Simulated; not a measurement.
The numbers below are computed, except where a source is named.
Hs III, 106 electrons, occupied as [Hg] 5f14 6p4 6d5 7s1 6f2 (not the ground configuration). Code: a radial shooting solver on a logarithmic mesh with Libxc functionals. Model: non-relativistic Kohn-Sham, r2SCAN, spin-unpolarised, spherical densities, point nucleus; meta-GGA in the generalised Kohn-Sham scheme; relativity is left out, which matters for an element this heavy.

Normalised radial functions P(r) = r R(r), r in bohr:

r,5d,7p,6f
0.0008922,0.0000,0.0004,0.0000
0.001465,0.0001,0.0011,0.0000
0.002387,0.0003,0.0028,0.0000
0.00392,0.0013,0.0070,0.0000
0.006385,0.0050,0.0163,0.0000
0.01049,0.0192,0.0347,0.0001
0.01722,0.0668,0.0626,0.0004
0.02805,0.1957,0.0809,0.0021
0.04606,0.4485,0.0383,0.0098
0.07504,0.6196,-0.0778,0.0346
0.1232,0.1080,-0.0765,0.0840
0.2007,-0.8180,0.1326,0.0997
0.3296,-0.0846,-0.0068,-0.0236
0.5413,1.4339,-0.1955,-0.1667
0.8818,0.9085,0.2590,-0.0484
1.448,0.1311,0.1345,0.2516
2.359,0.0035,-0.5527,0.4752
3.874,0.0000,-0.5334,0.4943
6.311,0.0000,-0.1166,0.2601
10.36,0.0000,-0.0034,0.0394

5d: eigenvalue -263.53 eV, 2 radial nodes at r = 0.130, 0.337 bohr, <r> = 0.642 bohr, 90 % of the charge inside 0.923 bohr. 7p (empty): eigenvalue -17.090 eV, 5 radial nodes at r = 0.0550, 0.149, 0.327, 0.688, 1.59 bohr, <r> = 3.26 bohr, 90 % of the charge inside 4.64 bohr. 6f: eigenvalue -7.704 eV, 2 radial nodes at r = 0.309, 0.964 bohr, <r> = 3.89 bohr, 90 % of the charge inside 6.04 bohr.

The run behind this took 0.15 s of wall time on one thread (processor not recorded).
